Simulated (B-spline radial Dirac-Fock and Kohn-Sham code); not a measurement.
Sg⁴⁺: scattering cross sections and density moments

System: the Sg⁴⁺ ion, configuration 1s2 2s2 2p6 3s2 3p6 3d10 4s2 4p6 4d10 4f14 5s2 5p6 5d10 5f14 6s2 6p6 6d2 (predicted ground configuration).

These are calculated numbers from a B-spline atomic structure program; the model is configuration-average Dirac-Fock orbitals.

| Property | Result |
| --- | --- |
| Sum of ⟨r⟩ | 48.46 bohr |
| Sum of ⟨r²⟩ | 45.78 bohr² |
| Sum of ⟨1/r⟩ | 1034.8 per bohr |
| Langevin diamagnetic susceptibility | -36.3 × 10⁻⁶ cm³/mol |
| Lamb shielding (α²/3)Σ⟨1/r⟩ | 18370 ppm |

Coherent scattering is the Thomson cross section weighted by f₀², without anomalous dispersion; incoherent scattering is Klein-Nishina weighted by S. The Lamb formula is the non-relativistic shielding expression. Electron correlation is left out.

```csv
hν (keV),coherent (b),incoherent (b),incoherent per electron (b)
1,6777,0.7196,0.00705
2,6394,2.441,0.0239
5,4807,8.281,0.0812
30,898.8,31.95,0.313
50,437.4,37.57,0.368
100,146.5,40.44,0.397
200,45.07,37.37,0.366
1000,2.327,21.21,0.208
```

Incoherent scattering overtakes coherent scattering between 200 and 1000 keV.
